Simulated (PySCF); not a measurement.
PySCF job for C4H4ClF, SMILES F[C@H]1C=C(Cl)C1, PBE/def2-TZVP. Geometry optimised at TPSSh-D3(BJ)/def2-SVP. The structure was generated by enumeration; whether it is a known compound was not checked.

```python
import numpy as np
from pyscf import gto, scf, dft, lo
from pyscf.data import radii
from pyscf.prop.polarizability import rks as pol

mol = gto.M(
    atom='''
    F    -2.32281194   -0.24883350    1.15551998
    C    -1.56232931   -0.09960377    0.01167957
    C    -0.52426085    0.99726160    0.04177360
    C     0.46319768    0.10898244   -0.17028868
    Cl    2.14988433    0.26348419   -0.46339350
    C    -0.39880315   -1.12953936   -0.13762339
    H    -2.25329985   -0.07112644   -0.84813291
    H    -0.57885830    2.08127697    0.13579589
    H    -0.27830781   -1.75450141    0.75947715
    H    -0.39908639   -1.75798422   -1.04237695
    ''',
    basis='def2-TZVP',
    charge=0,
    spin=0,
    max_memory=1600,
    verbose=4,
)
mf = dft.RKS(mol, xc='pbe').density_fit(auxbasis='def2-universal-jkfit')
mf.grids.level = 3
mf.conv_tol = 1e-10
mf.max_cycle = 100
mf.kernel()
mf.analyze()

dm = mf.make_rdm1()
dma, dmb = (dm[0], dm[1]) if dm.ndim == 3 else (dm / 2, dm / 2)
S, Zs, sl = mol.intor('int1e_ovlp'), mol.atom_charges(), mol.aoslice_by_atom()[:, 2:]
def atom_sum(d, blocks=sl):
    return np.array([d[p0:p1].sum() for p0, p1 in blocks])
pop = {'Mulliken': (atom_sum(np.diag(dma @ S)), atom_sum(np.diag(dmb @ S)))}
for name, c in (('lowdin', lo.orth_ao(mol, 'lowdin', pre_orth_ao=None)), ('meta_lowdin', lo.orth_ao(mol, 'meta_lowdin'))):
    c = S @ c
    pop[name] = (atom_sum(np.diag(c.T @ dma @ c)), atom_sum(np.diag(c.T @ dmb @ c)))
orbo = mf.mo_coeff[:, mf.mo_occ > 0]
c = S @ lo.vec_lowdin(lo.iao.iao(mol, orbo), S)
ref = lo.iao.reference_mol(mol).aoslice_by_atom()[:, 2:]
pop['IAO'] = (atom_sum(np.diag(c.T @ dma @ c), ref), atom_sum(np.diag(c.T @ dmb @ c), ref))
for name, (a, b) in pop.items():
    print(name, 'charges', (Zs - a - b).round(4), 'spin', (a - b).round(4))
PS, RS = (dma + dmb) @ S, (dma - dmb) @ S
mayer = np.array([[(PS[a:b, c:d] * PS[c:d, a:b].T + RS[a:b, c:d] * RS[c:d, a:b].T).sum() for c, d in sl] for a, b in sl])
c = S @ lo.orth_ao(mol, 'lowdin', pre_orth_ao=None)
wa, wb = c.T @ dma @ c, c.T @ dmb @ c
wiberg = np.array([[2 * (wa[a:b, e:f]**2 + wb[a:b, e:f]**2).sum() for e, f in sl] for a, b in sl])
for i in range(mol.natm):
    for j in range(i):
        if max(mayer[i, j], wiberg[i, j]) > 0.1:
            print(f'bond order {mol.atom_symbol(j)}{j + 1}-{mol.atom_symbol(i)}{i + 1}: Mayer {mayer[i, j]:.3f}, Wiberg (Lowdin) {wiberg[i, j]:.3f}')
# multipoles about the centre of nuclear charge
Zn = np.array([gto.charge(mol.atom_pure_symbol(i)) for i in range(mol.natm)])
O = Zn @ mol.atom_coords() / Zn.sum()
R = mol.atom_coords() - O
with mol.with_common_orig(O):
    r, rr = mol.intor('int1e_r'), mol.intor('int1e_rr').reshape(3, 3, mol.nao, mol.nao)
dip = (Zs @ R - np.einsum('xij,ij->x', r, dma + dmb)) * 2.541746473
q2 = np.einsum('a,ax,ay->xy', Zs, R, R) - np.einsum('xyij,ij->xy', rr, dma + dmb)
quad = (1.5 * q2 - 0.5 * np.trace(q2) * np.eye(3)) * 1.3450342
print('dipole / D', dip.round(4), 'traceless quadrupole (Buckingham) / D A', quad.round(4))
# charges fitted to the electrostatic potential on shells of 1.4 to 2.0 van der Waals radii
rv = radii.VDW[Zn]
leb = dft.LebedevGrid.MakeAngularGrid(50)[:, :3]
pts = np.vstack([p for s in (1.4, 1.6, 1.8, 2.0) for i in range(mol.natm) for p in [mol.atom_coord(i) + s * rv[i] * leb]
                 for p in [p[(np.linalg.norm(p[:, None] - mol.atom_coords(), axis=2) >= s * rv - 1e-6).all(1)]]])
A = 1 / np.linalg.norm(pts[:, None] - mol.atom_coords(), axis=2)
V = A @ Zs - np.hstack([np.einsum('gij,ij->g', mol.intor('int1e_grids', grids=p), dma + dmb) for p in np.array_split(pts, 40)])
n = mol.natm
esp = np.linalg.solve(np.block([[A.T @ A, np.ones((n, 1))], [np.ones((1, n)), np.zeros((1, 1))]]), np.r_[A.T @ V, mol.charge])[:n]
print('ESP charges', esp.round(4))
p = pol.Polarizability(mf)
p.max_cycle_cphf = 60
try:
    alpha = p.polarizability()
except RuntimeError as err:
    print('polarisability failed:', err)
```

Program output:

```
PySCF version 2.14.0

[INPUT] verbose = 4
[INPUT] num. atoms = 10
[INPUT] num. electrons = 54
[INPUT] charge = 0
[INPUT] spin (= nelec alpha-beta = 2S) = 0
[INPUT] symmetry False subgroup None
[INPUT] Mole.unit = angstrom
[INPUT] Symbol           X                Y                Z      unit          X                Y                Z       unit  Magmom
[INPUT]  1 F     -2.322811940000  -0.248833500000   1.155519980000 AA   -4.389478405470  -0.470227165617   2.183616293663 Bohr   0.0
[INPUT]  2 C     -1.562329310000  -0.099603770000   0.011679570000 AA   -2.952374512281  -0.188223846274   0.022071188553 Bohr   0.0
[INPUT]  3 C     -0.524260850000   0.997261600000   0.041773600000 AA   -0.990709424332   1.884551298546   0.078940663237 Bohr   0.0
[INPUT]  4 C      0.463197680000   0.108982440000  -0.170288680000 AA    0.875316756734   0.205946963987  -0.321798967314 Bohr   0.0
[INPUT]  5 Cl     2.149884330000   0.263484190000  -0.463393500000 AA    4.062692583194   0.497912957253  -0.875686802904 Bohr   0.0
[INPUT]  6 C     -0.398803150000  -1.129539360000  -0.137623390000 AA   -0.753628731114  -2.134520037317  -0.260070515434 Bohr   0.0
[INPUT]  7 H     -2.253299850000  -0.071126440000  -0.848132910000 AA   -4.258119593024  -0.134409491815  -1.602738917130 Bohr   0.0
[INPUT]  8 H     -0.578858300000   2.081276970000   0.135795890000 AA   -1.093883651931   3.933043462665   0.256617040942 Bohr   0.0
[INPUT]  9 H     -0.278307810000  -1.754501410000   0.759477150000 AA   -0.525925539227  -3.315527150063   1.435203811365 Bohr   0.0
[INPUT] 10 H     -0.399086390000  -1.757984220000  -1.042376950000 AA   -0.754163977141  -3.322108707107  -1.969806954059 Bohr   0.0

nuclear repulsion = 268.730764775662
number of shells = 84
number of NR pGTOs = 325
number of NR cGTOs = 216
basis = def2-TZVP
ecp = {}


[settings echo left out]
init E= -715.086184658491
  HOMO = -0.285590114495164  LUMO = -0.0926216472194881  gap/eV = 5.25094
cycle= 1 E= -714.386631165801  delta_E=  0.7  |g|= 0.581  |ddm|= 2.78
  HOMO = -0.181005873271275  LUMO = -0.0156693284043971  gap/eV = 4.49904
cycle= 2 E= -714.245881884366  delta_E= 0.141  |g|= 1.05  |ddm|= 2.66
  HOMO = -0.226725599182758  LUMO = -0.0450787725239437  gap/eV = 4.94286
cycle= 3 E= -714.441847264092  delta_E= -0.196  |g|= 0.189  |ddm|= 2.14
  HOMO = -0.23883549959505  LUMO = -0.0574996905116395  gap/eV = 4.93440
cycle= 4 E= -714.449075740078  delta_E= -0.00723  |g|= 0.0904  |ddm|= 0.258
  HOMO = -0.238696689063717  LUMO = -0.055650698553146  gap/eV = 4.98094
cycle= 5 E= -714.45087944397  delta_E= -0.0018  |g|= 0.0362  |ddm|= 0.083
  HOMO = -0.237040471936311  LUMO = -0.0547411777750409  gap/eV = 4.96062
cycle= 6 E= -714.45114369045  delta_E= -0.000264  |g|= 0.00692  |ddm|= 0.0363
  HOMO = -0.237077699738445  LUMO = -0.0548797838163377  gap/eV = 4.95786
cycle= 7 E= -714.451153077295  delta_E= -9.39e-06  |g|= 0.00309  |ddm|= 0.00924
  HOMO = -0.237025572961024  LUMO = -0.0547780808592861  gap/eV = 4.95921
cycle= 8 E= -714.451155030934  delta_E= -1.95e-06  |g|= 0.000732  |ddm|= 0.0037
  HOMO = -0.237070627937973  LUMO = -0.0548411722081436  gap/eV = 4.95872
cycle= 9 E= -714.451155165894  delta_E= -1.35e-07  |g|= 0.000218  |ddm|= 0.000882
  HOMO = -0.237051592598128  LUMO = -0.0548200497307166  gap/eV = 4.95877
cycle= 10 E= -714.45115517721  delta_E= -1.13e-08  |g|= 3.43e-05  |ddm|= 0.000289
  HOMO = -0.237054730370089  LUMO = -0.054822892480107  gap/eV = 4.95878
cycle= 11 E= -714.45115517747  delta_E= -2.61e-10  |g|= 1.69e-05  |ddm|= 7.49e-05
  HOMO = -0.237053608944281  LUMO = -0.0548218864973421  gap/eV = 4.95878
cycle= 12 E= -714.451155177535  delta_E= -6.43e-11  |g|= 4.16e-06  |ddm|= 1.91e-05
  HOMO = -0.23705392869375  LUMO = -0.0548221653015616  gap/eV = 4.95878
Extra cycle  E= -714.451155177525  delta_E= 9.09e-12  |g|= 7.09e-06  |ddm|= 1.46e-05
converged SCF energy = -714.451155177525
**** SCF Summaries ****
Total Energy =                        -714.451155177525493
Nuclear Repulsion Energy =             268.730764775662010
One-electron Energy =                -1516.282129952783407
Two-electron Energy =                  533.100209999595904
Two-electron Coulomb Energy =          594.509713153001144
DFT Exchange-Correlation Energy =      -61.409503153405240
HOMO-LUMO gap [eV] =                     4.958778858770143
**** MO energy ****
MO #1   energy= -100.678370497068  occ= 2
MO #2   energy= -24.2463074651343  occ= 2
MO #3   energy= -9.97923189328355  occ= 2
MO #4   energy= -9.9624406577845   occ= 2
MO #5   energy= -9.9112321161611   occ= 2
MO #6   energy= -9.90444853542519  occ= 2
MO #7   energy= -9.19191257227802  occ= 2
MO #8   energy= -7.01522630647204  occ= 2
MO #9   energy= -7.00557894070758  occ= 2
MO #10  energy= -7.00448715830236  occ= 2
MO #11  energy= -1.09944597880027  occ= 2
MO #12  energy= -0.834271911513348 occ= 2
MO #13  energy= -0.77473807677741  occ= 2
MO #14  energy= -0.620864265942888 occ= 2
MO #15  energy= -0.587508356593819 occ= 2
[...]
pop of  1 C 4px           0.00026
pop of  1 C 4py           0.00022
pop of  1 C 4pz           0.00046
pop of  1 C 3dxy          0.00227
pop of  1 C 3dyz          0.00255
pop of  1 C 3dz^2         0.00430
pop of  1 C 3dxz          0.00249
pop of  1 C 3dx2-y2       0.00118
pop of  1 C 4dxy          0.00011
pop of  1 C 4dyz          0.00006
pop of  1 C 4dz^2         0.00023
pop of  1 C 4dxz          0.00050
pop of  1 C 4dx2-y2       0.00034
pop of  1 C 4f-3          0.00011
pop of  1 C 4f-2          0.00017
pop of  1 C 4f-1          0.00005
pop of  1 C 4f+0          0.00016
pop of  1 C 4f+1          0.00105
pop of  1 C 4f+2          0.00033
pop of  1 C 4f+3          0.00034
pop of  2 C 1s            1.99985
pop of  2 C 2s            1.02042
pop of  2 C 3s            0.00378
pop of  2 C 4s            0.00071
pop of  2 C 5s            0.00008
pop of  2 C 2px           1.01003
pop of  2 C 2py           1.07798
pop of  2 C 2pz           1.03380
pop of  2 C 3px           0.00562
pop of  2 C 3py           0.00356
pop of  2 C 3pz           0.00422
pop of  2 C 4px           0.00095
pop of  2 C 4py           0.00076
pop of  2 C 4pz           0.00034
pop of  2 C 3dxy          0.00165
pop of  2 C 3dyz          0.00098
pop of  2 C 3dz^2         0.00223
pop of  2 C 3dxz          0.00052
pop of  2 C 3dx2-y2       0.00090
pop of  2 C 4dxy          0.00016
pop of  2 C 4dyz          0.00010
pop of  2 C 4dz^2         0.00027
pop of  2 C 4dxz          0.00019
pop of  2 C 4dx2-y2       0.00052
pop of  2 C 4f-3          0.00084
pop of  2 C 4f-2          0.00009
pop of  2 C 4f-1          0.00101
pop of  2 C 4f+0          0.00037
pop of  2 C 4f+1          0.00020
pop of  2 C 4f+2          0.00018
pop of  2 C 4f+3          0.00013
pop of  3 C 1s            1.99986
pop of  3 C 2s            1.01203
pop of  3 C 3s            0.00493
pop of  3 C 4s            0.00054
pop of  3 C 5s            0.00006
pop of  3 C 2px           0.87628
pop of  3 C 2py           1.05528
pop of  3 C 2pz           1.00860
pop of  3 C 3px           0.00521
pop of  3 C 3py           0.00421
pop of  3 C 3pz           0.00198
pop of  3 C 4px           0.00125
pop of  3 C 4py           0.00052
pop of  3 C 4pz           0.00032
pop of  3 C 3dxy          0.00195
pop of  3 C 3dyz          0.00064
pop of  3 C 3dz^2         0.00261
pop of  3 C 3dxz          0.00248
pop of  3 C 3dx2-y2       0.00193
pop of  3 C 4dxy          0.00030
pop of  3 C 4dyz          0.00007
pop of  3 C 4dz^2         0.00024
pop of  3 C 4dxz          0.00007
pop of  3 C 4dx2-y2       0.00041
pop of  3 C 4f-3          0.00040
pop of  3 C 4f-2          0.00013
pop of  3 C 4f-1          0.00033
pop of  3 C 4f+0          0.00065
pop of  3 C 4f+1          0.00112
pop of  3 C 4f+2          0.00039
pop of  3 C 4f+3          0.00113
pop of  4 Cl 1s           1.99999
pop of  4 Cl 2s           1.99962
pop of  4 Cl 3s           1.85760
pop of  4 Cl 4s           0.00362
pop of  4 Cl 5s           0.00022
pop of  4 Cl 2px          1.99986
pop of  4 Cl 2py          1.99990
pop of  4 Cl 2pz          1.99990
pop of  4 Cl 3px          1.28542
pop of  4 Cl 3py          1.95663
pop of  4 Cl 3pz          1.87962
pop of  4 Cl 4px          0.00548
pop of  4 Cl 4py          0.00250
pop of  4 Cl 4pz          0.00169
pop of  4 Cl 5px          0.00048
pop of  4 Cl 5py          0.00013
pop of  4 Cl 5pz          0.00015
pop of  4 Cl 6px          0.00008
pop of  4 Cl 6py          0.00014
pop of  4 Cl 6pz          0.00005
pop of  4 Cl 3dxy         0.00272
pop of  4 Cl 3dyz         0.00014
pop of  4 Cl 3dz^2        0.00237
pop of  4 Cl 3dxz         0.00537
pop of  4 Cl 3dx2-y2      0.00659
pop of  4 Cl 4dxy         0.00032
pop of  4 Cl 4dyz         0.00003
pop of  4 Cl 4dz^2        0.00002
pop of  4 Cl 4dxz         0.00010
pop of  4 Cl 4dx2-y2      0.00005
pop of  4 Cl 4f-3         0.00020
pop of  4 Cl 4f-2         0.00003
pop of  4 Cl 4f-1         0.00001
pop of  4 Cl 4f+0         0.00010
pop of  4 Cl 4f+1         0.00021
pop of  4 Cl 4f+2         0.00019
pop of  4 Cl 4f+3         0.00038
pop of  5 C 1s            1.99985
pop of  5 C 2s            1.03222
pop of  5 C 3s            0.00269
pop of  5 C 4s            0.00115
pop of  5 C 5s            0.00007
pop of  5 C 2px           1.00545
pop of  5 C 2py           1.02908
pop of  5 C 2pz           1.14085
pop of  5 C 3px           0.00308
pop of  5 C 3py           0.00423
pop of  5 C 3pz           0.00263
pop of  5 C 4px           0.00051
pop of  5 C 4py           0.00047
pop of  5 C 4pz           0.00054
pop of  5 C 3dxy          0.00127
pop of  5 C 3dyz          0.00120
pop of  5 C 3dz^2         0.00203
pop of  5 C 3dxz          0.00038
pop of  5 C 3dx2-y2       0.00093
pop of  5 C 4dxy          0.00013
pop of  5 C 4dyz          0.00037
pop of  5 C 4dz^2         0.00031
pop of  5 C 4dxz          0.00018
pop of  5 C 4dx2-y2       0.00030
pop of  5 C 4f-3          0.00031
pop of  5 C 4f-2          0.00007
pop of  5 C 4f-1          0.00130
pop of  5 C 4f+0          0.00002
pop of  5 C 4f+1          0.00003
pop of  5 C 4f+2          0.00036
pop of  5 C 4f+3          0.00012
pop of  6 H 1s            0.87788
pop of  6 H 2s            0.00495
pop of  6 H 3s            0.00297
pop of  6 H 2px           0.00065
pop of  6 H 2py           0.00021
pop of  6 H 2pz           0.00060
pop of  7 H 1s            0.85645
pop of  7 H 2s            0.00539
pop of  7 H 3s            0.00310
pop of  7 H 2px           0.00004
pop of  7 H 2py           0.00080
pop of  7 H 2pz           0.00017
pop of  8 H 1s            0.85644
pop of  8 H 2s            0.00498
pop of  8 H 3s            0.00282
pop of  8 H 2px           0.00010
pop of  8 H 2py           0.00027
pop of  8 H 2pz           0.00046
pop of  9 H 1s            0.87093
pop of  9 H 2s            0.00444
pop of  9 H 3s            0.00264
pop of  9 H 2px           0.00009
pop of  9 H 2py           0.00029
pop of  9 H 2pz           0.00043
 [note: PySCF takes these on meta-Lowdin orbitals]
 ** Mulliken atomic charges  **
charge of    0F =     -0.29971
charge of    1C =      0.19922
charge of    2C =     -0.17244
charge of    3C =      0.01408
charge of    4Cl =     -0.01192
charge of    5C =     -0.23211
charge of    6H =      0.11273
charge of    7H =      0.13405
charge of    8H =      0.13493
charge of    9H =      0.12117
Dipole moment(X, Y, Z, Debye): -0.04680, -0.10079, -1.15855
Mulliken charges [-0.1985  0.1338 -0.1651 -0.0012 -0.0716 -0.1155  0.0764  0.1278  0.1104
  0.1036] spin [0. 0. 0. 0. 0. 0. 0. 0. 0. 0.]
lowdin charges [ 0.123  -0.3073 -0.1219 -0.4686  0.416  -0.1893  0.1349  0.1324  0.1454
  0.1353] spin [0. 0. 0. 0. 0. 0. 0. 0. 0. 0.]
meta_lowdin charges [-0.2997  0.1992 -0.1724  0.0141 -0.0119 -0.2321  0.1127  0.134   0.1349
  0.1212] spin [0. 0. 0. 0. 0. 0. 0. 0. 0. 0.]
IAO charges [-0.3113  0.181  -0.2012 -0.0084  0.0115 -0.2911  0.1411  0.1631  0.1649
  0.1505] spin [0. 0. 0. 0. 0. 0. 0. 0. 0. 0.]
bond order F1-C2: Mayer 1.083, Wiberg (Lowdin) 1.665
bond order C2-C3: Mayer 1.013, Wiberg (Lowdin) 1.165
bond order C2-C4: Mayer 0.046, Wiberg (Lowdin) 0.445
bond order C3-C4: Mayer 1.674, Wiberg (Lowdin) 1.884
bond order C3-Cl5: Mayer 0.072, Wiberg (Lowdin) 0.197
bond order C4-Cl5: Mayer 1.144, Wiberg (Lowdin) 1.790
bond order C2-C6: Mayer 1.032, Wiberg (Lowdin) 1.094
bond order C3-C6: Mayer 0.008, Wiberg (Lowdin) 0.372
bond order C4-C6: Mayer 1.042, Wiberg (Lowdin) 1.184
bond order Cl5-C6: Mayer 0.025, Wiberg (Lowdin) 0.104
bond order C2-H7: Mayer 0.955, Wiberg (Lowdin) 0.840
bond order C3-H8: Mayer 0.963, Wiberg (Lowdin) 0.870
bond order C6-H9: Mayer 0.902, Wiberg (Lowdin) 0.851
bond order C6-H10: Mayer 0.911, Wiberg (Lowdin) 0.863
dipole / D [-0.0468 -0.1008 -1.1586] traceless quadrupole (Buckingham) / D A [[-4.0526 -1.228   5.2692]
 [-1.228   5.1467  0.8207]
 [ 5.2692  0.8207 -1.0941]]
ESP charges [-0.2448  0.3527 -0.2985  0.1275 -0.0617 -0.4333  0.0408  0.1753  0.1904
  0.1516]
Isotropic polarizability 59.6547510449
Polarizability anisotropy 30.0340370627
```

Self-consistency was reached. The polarizabilities are in bohr³. The printed anisotropy is formed from the diagonal elements of the tensor only; in this frame the off-diagonal elements are not zero (xz = −6.32 bohr³), so the full, rotation-invariant anisotropy is larger.

Cost: around 80 core-seconds (rough).
